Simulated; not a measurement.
C₂H₁₂N₂Si₂, SMILES CN([Si@H](N)C)[SiH3].

The structure is a stationary point at ωB97X-D3(BJ)/def2-SVP. The structure was generated by enumeration; whether it is a known compound was not checked. One conformer was computed; it need not be the lowest.

Two levels are set side by side: PBE/def2-SVPD and CAM-B3LYP/def2-SVPD. Energy differences of separate SCF runs at the same geometry; the states with an electron removed or added have multiplicity 2 and 2. Differences are taken from unrounded values.

| quantity | PBE |
|---|---|
| vertical ionisation energy (eV) | 8.11 |
| vertical singlet–triplet gap (eV) | 5.31 |

Problem. These are the PBE values. What does CAM-B3LYP give? (The exact figures need the calculation; the answer reports its results.)

Solution. 
```
quantity                           CAM-B3LYP  PBE minus CAM-B3LYP
---------------------------------  ---------  -------------------
vertical ionisation energy (eV)         8.54                -0.43
vertical singlet–triplet gap (eV)       6.05                -0.74
```
